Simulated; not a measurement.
**Nudged elastic band run: CH6ClFN2Si**

The input (input.yaml):

```yaml
crystal:
  periodic: [false, false, false]
  atoms:
    - { symbol: "N", position_ang: [-0.592754, -1.645156, -0.430826] }
    - { symbol: C, position_ang: [-0.652398, -0.683194, 0.592789] }
    - { symbol: F, position_ang: [-1.76861, 0.237759, 0.465783] }
    - { symbol: Si, position_ang: [0.876343, 0.460053, 0.506702] }
    - { symbol: "N", position_ang: [0.652773, 1.254866, -1.017231] }
    - { symbol: Cl, position_ang: [0.863834, 1.697748, 2.202456] }
    - { symbol: H, position_ang: [-1.401659, -2.275853, -0.461338] }
    - { symbol: H, position_ang: [-0.434113, -1.226176, -1.354806] }
    - { symbol: H, position_ang: [-0.791223, -1.176036, 1.578994] }
    - { symbol: H, position_ang: [2.199361, -0.239223, 0.500813] }
    - { symbol: H, position_ang: [1.391711, 1.848432, -1.402317] }
    - { symbol: H, position_ang: [-0.266164, 1.69158, -1.147118] }
basis:
  gaussian: { orbitals: def2-SVP }
hamiltonian:
  xc: pbe
  dispersion: d4
neb:
  order_check: false
  images: 9
  f_tol: 0.05
  max_iterations: 10
  final_atoms:
    - { symbol: "N", position_ang: [-1.41942822, -0.82561363, -0.36312952] }
    - { symbol: C, position_ang: [-0.16912909, -1.07274842, 0.24678581] }
    - { symbol: F, position_ang: [-0.24848279, -1.73250904, 1.51395965] }
    - { symbol: Si, position_ang: [0.74823982, 0.58315142, 0.50161612] }
    - { symbol: "N", position_ang: [1.15865785, 1.17865895, -1.06614233] }
    - { symbol: Cl, position_ang: [-0.6193424, 1.77466386, 1.58815075] }
    - { symbol: H, position_ang: [-2.00243047, -0.19720969, 0.20452527] }
    - { symbol: H, position_ang: [-1.94682308, -1.680381, -0.57667126] }
    - { symbol: H, position_ang: [0.43422293, -1.74262076, -0.40699847] }
    - { symbol: H, position_ang: [1.98600954, 0.48507329, 1.3329891] }
    - { symbol: H, position_ang: [1.73741759, 2.01606929, -1.16713684] }
    - { symbol: H, position_ang: [0.41818933, 1.15826573, -1.77404726] }
  initial_path:
    images:
      - { positions_ang: [[-0.592754, -1.645156, -0.430826], [-0.652398, -0.683194, 0.592789], [-1.76861, 0.237759, 0.465783], [0.876343, 0.460053, 0.506702], [0.652773, 1.254866, -1.017231], [0.863834, 1.697748, 2.202456], [-1.401659, -2.275853, -0.461338], [-0.434113, -1.226176, -1.354806], [-0.791223, -1.176036, 1.578994], [2.199361, -0.239223, 0.500813], [1.391711, 1.848432, -1.402317], [-0.266164, 1.69158, -1.147118]] }
      - { positions_ang: [[-0.72385344, -1.52275986, -0.46679566], [-0.57790424, -0.75140369, 0.55948208], [-1.60670104, -0.04858441, 0.69169235], [0.86702288, 0.48214667, 0.50092102], [0.76057562, 1.22249886, -1.03573541], [0.63999637, 1.78388143, 2.02997137], [-1.52527684, -1.91136427, -0.43792727], [-0.66133904, -1.37553593, -1.24793323], [-0.55862206, -1.31661114, 1.32803919], [2.16543637, -0.11447631, 0.6508376], [1.4443526, 1.87639061, -1.312413], [-0.14658616, 1.62061804, -1.22623803]] }
      - { positions_ang: [[-0.85495287, -1.40036372, -0.50276532], [-0.50341049, -0.81961339, 0.52617517], [-1.44479209, -0.33492781, 0.9176017], [0.85770275, 0.50424033, 0.49514004], [0.86837824, 1.19013172, -1.05423982], [0.41615874, 1.87001485, 1.85748674], [-1.64889469, -1.54687554, -0.41451655], [-0.88856509, -1.52489586, -1.14106046], [-0.32602112, -1.45718628, 1.07708437], [2.13151173, 0.01027038, 0.8008622], [1.4969942, 1.90434922, -1.22250901], [-0.02700832, 1.54965609, -1.30535806]] }
      - { positions_ang: [[-0.98605231, -1.27796758, -0.53873498], [-0.42891673, -0.88782308, 0.49286825], [-1.28288313, -0.62127122, 1.14351105], [0.84838263, 0.526334, 0.48935906], [0.97618086, 1.15776458, -1.07274423], [0.19232111, 1.95614828, 1.68500211], [-1.77251253, -1.1823868, -0.39110582], [-1.11579113, -1.67425579, -1.0341877], [-0.09342018, -1.59776142, 0.82612956], [2.0975871, 0.13501707, 0.95088679], [1.54963581, 1.93230783, -1.13260501], [0.09256952, 1.47869413, -1.38447809]] }
      - { positions_ang: [[-1.11715175, -1.15557144, -0.57470464], [-0.35442297, -0.95603277, 0.45956134], [-1.12097417, -0.90761463, 1.36942039], [0.8390625, 0.54842767, 0.48357807], [1.08398347, 1.12539744, -1.09124863], [-0.03151652, 2.04228171, 1.51251749], [-1.89613037, -0.81789807, -0.36769509], [-1.34301718, -1.82361572, -0.92731493], [0.13918076, -1.73833656, 0.57517475], [2.06366247, 0.25976376, 1.10091139], [1.60227741, 1.96026645, -1.04270102], [0.21214735, 1.40773217, -1.46359812]] }
      - { positions_ang: [[-1.24825118, -1.0331753, -0.6106743], [-0.27992922, -1.02424247, 0.42625442], [-0.95906522, -1.19395803, 1.59532974], [0.82974238, 0.57052133, 0.47779709], [1.19178609, 1.09303029, -1.10975304], [-0.25535415, 2.12841513, 1.34003286], [-2.01974822, -0.45340934, -0.34428437], [-1.57024322, -1.97297565, -0.82044216], [0.3717817, -1.8789117, 0.32421994], [2.02973784, 0.38451045, 1.25093599], [1.65491901, 1.98822506, -0.95279702], [0.33172519, 1.33677022, -1.54271815]] }
      - { positions_ang: [[-1.28248659, -0.99166297, -0.56116534], [-0.25776919, -1.03394366, 0.3903607], [-0.81694873, -1.30166823, 1.57905572], [0.81344187, 0.57304735, 0.4825609], [1.18516044, 1.11015603, -1.1010309], [-0.3281518, 2.05766488, 1.38965644], [-2.01628467, -0.40216941, -0.23452244], [-1.64555919, -1.91445672, -0.77168798], [0.38426994, -1.85165351, 0.17797626], [2.02099218, 0.40462302, 1.26734661], [1.67141872, 1.9937939, -0.99566499], [0.34901802, 1.30106932, -1.58898397]] }
      - { positions_ang: [[-1.316722, -0.95015063, -0.51165639], [-0.23560916, -1.04364485, 0.35446697], [-0.67483225, -1.40937844, 1.5627817], [0.79714135, 0.57557337, 0.4873247], [1.17853479, 1.12728176, -1.09230876], [-0.40094945, 1.98691462, 1.43928001], [-2.01282112, -0.35092948, -0.12476051], [-1.72087516, -1.85593779, -0.7229338], [0.39675819, -1.82439532, 0.03173258], [2.01224652, 0.42473559, 1.28375723], [1.68791844, 1.99936275, -1.03853295], [0.36631085, 1.26536842, -1.63524979]] }
      - { positions_ang: [[-1.35095741, -0.9086383, -0.46214743], [-0.21344914, -1.05334604, 0.31857325], [-0.53271576, -1.51708864, 1.54650768], [0.78084084, 0.57809938, 0.49208851], [1.17190914, 1.14440749, -1.08358662], [-0.4737471, 1.91616437, 1.48890359], [-2.00935757, -0.29968955, -0.01499859], [-1.79619113, -1.79741886, -0.67417962], [0.40924644, -1.79713713, -0.11451111], [2.00350086, 0.44484816, 1.30016786], [1.70441815, 2.00493159, -1.08140092], [0.38360368, 1.22966752, -1.68151562]] }
      - { positions_ang: [[-1.38519281, -0.86712596, -0.41263848], [-0.19128911, -1.06304723, 0.28267953], [-0.39059928, -1.62479884, 1.53023367], [0.76454033, 0.5806254, 0.49685231], [1.16528349, 1.16153322, -1.07486447], [-0.54654475, 1.84541411, 1.53852717], [-2.00589402, -0.24844962, 0.09476334], [-1.87150711, -1.73889993, -0.62542544], [0.42173468, -1.76987894, -0.26075479], [1.9947552, 0.46496072, 1.31657848], [1.72091787, 2.01050044, -1.12426888], [0.4008965, 1.19396663, -1.72778144]] }
      - { positions_ang: [[-1.41942822, -0.82561363, -0.36312952], [-0.16912909, -1.07274842, 0.24678581], [-0.24848279, -1.73250904, 1.51395965], [0.74823982, 0.58315142, 0.50161612], [1.15865785, 1.17865895, -1.06614233], [-0.6193424, 1.77466386, 1.58815075], [-2.00243047, -0.19720969, 0.20452527], [-1.94682308, -1.680381, -0.57667126], [0.43422293, -1.74262076, -0.40699847], [1.98600954, 0.48507329, 1.3329891], [1.73741759, 2.01606929, -1.16713684], [0.41818933, 1.15826573, -1.77404726]] }
```

Command:

```bash
$ dft run input.yaml --threads 2 --pin off --max-ram 3072MiB --backend cpu --events-out ev --progress --plain --runs-dir out
```

Output, in part (warnings, iteration lines):

```
NEB end point (image 0): max|allowed force component| = 1.319e-2 eV/Å (the criterion of neb.relax_end_points is 1.000e-2)
NEB end point (image 10): max|allowed force component| = 8.149e-3 eV/Å (the criterion of neb.relax_end_points is 1.000e-2)
NEB iter   1: max|band force component| = 5.983e1 eV/Å  barrier→ = 18.3421 eV  barrier← = 18.3646 eV  Δτ_max = 0.1989 Å  (316 SCF iters)
NEB iter   2: max|band force component| = 1.530e1 eV/Å  barrier→ = 7.8028 eV  barrier← = 7.8254 eV  Δτ_max = 0.1996 Å  (291 SCF iters)
NEB iter   3: max|band force component| = 4.303e0 eV/Å  barrier→ = 2.5975 eV  barrier← = 2.6200 eV  Δτ_max = 0.1990 Å  (276 SCF iters)
NEB iter   4: max|band force component| = 2.388e0 eV/Å  barrier→ = 1.3953 eV  barrier← = 1.4178 eV  Δτ_max = 0.1990 Å  (268 SCF iters)
NEB iter   5: max|band force component| = 1.701e0 eV/Å  barrier→ = 0.8099 eV  barrier← = 0.8324 eV  Δτ_max = 0.1974 Å  (265 SCF iters)
NEB iter   6: max|band force component| = 1.185e0 eV/Å  barrier→ = 0.5768 eV  barrier← = 0.5993 eV  Δτ_max = 0.2000 Å  (262 SCF iters)
NEB iter   7: max|band force component| = 2.781e0 eV/Å  barrier→ = 0.6548 eV  barrier← = 0.6773 eV  Δτ_max = 0.1004 Å  (268 SCF iters)
NEB iter   8: max|band force component| = 4.386e-1 eV/Å  barrier→ = 0.5049 eV  barrier← = 0.5274 eV  CI = image 5  Δτ_max = 0.2000 Å  (268 SCF iters)
NEB iter   9: max|band force component| = 2.704e-1 eV/Å  barrier→ = 0.5104 eV  barrier← = 0.5329 eV  CI = image 5  Δτ_max = 0.1974 Å  (273 SCF iters)
NEB iter  10: max|band force component| = 2.565e-1 eV/Å  barrier→ = 0.4995 eV  barrier← = 0.5220 eV  CI = image 5  Δτ_max = 0.1956 Å  (269 SCF iters)
Error: NEB band did not converge after 10 iterations: max|band force component| = 2.57e-1 eV/Å (threshold 5.0e-2); raise `neb.max_iterations` in a new run, which can start from the last band evaluated (`neb.initial_path`, with `crystal.atoms` and `neb.final_atoms` set to its first and last images), …
```

The run ended unconverged. The band didn't meet its force threshold, so its energies are provisional: the largest band force was still 0.26 eV/Å, and over the last iterations the top moved between 0.50 and 0.51 eV.

Final band (atoms are numbered from 1 in the order of the input):

```
image  path coordinate (Å)  energy (kcal/mol)  dihedral H8–N1–C2–Si4 (°)
    0                 0.00                0.0                        -52
    1                 0.77                0.8                        -47
    2                 1.54                5.1                        -25
    3                 2.30                8.9                         46
    4                 3.07               10.5                         74
    5                 3.84               11.5                        107
    6                 4.51                8.7                        132
    7                 5.17                3.9                        157
    8                 5.84                1.4                        170
    9                 6.51                0.0                        174
   10                 7.18               -0.5                        177
```

Time of the run: 3.9 min on 2 threads of Arm Neoverse V1, on a shared host, peak memory 0.18 GiB.
